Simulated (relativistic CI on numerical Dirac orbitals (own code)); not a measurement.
Method of calculation: Dirac-Coulomb-Breit CI, separate exchange-only KLI orbitals for each configuration, model QED (radiative potential, 1s self-energy scaled to tabulated hydrogen-like ionisation energies), unscaled Slater integrals (own radial code, finite nucleus).

The strongest absorption lines from the ground level of an ion, among the configurations computed and to levels below about 576 eV (vacuum wavelength in nm, gf): 2.1550 (0.096), 2.1637 (0.21), 2.1639 (0.061), 2.1715 (0.079), 2.1737 (0.052), 2.1741 (0.045), 2.1922 (0.066), 3.1166 (2.6).

Q: Which ion is it?
A. Bk⁴⁰⁺
B. Lr⁴⁴⁺
C. Pa³²⁺
D. Bk³⁸⁺

A: D. Bk³⁸⁺ has 59 electrons and the ground level 4s2 4p6 4d10 4f13 2F°_7/2; the strongest line goes to 4s2 4p6 4d9 4f14 2D_5/2. The pattern of lines fixes the number of electrons, and along that sequence the line energies rise steadily with the charge (about as its square where n changes within one kind of shell, about linearly where n is kept but much faster in heavy ions where fine structure, which grows about as Z⁴, sets the gap, and irregularly where shells cross), which fixes Z. Configurations outside the model, such as inner-shell arrays, can give stronger lines. At this charge energies of transitions that change n are usually good to better than 1 %, and those within a shell (Δn = 0) to a few per cent.

LS names give the leading component of a level, which can be under half, so a name can repeat, a term be missing and a line seem to break the LS rules.

The calculation behind this needed 2.1 s of wall time on one thread (processor not recorded).
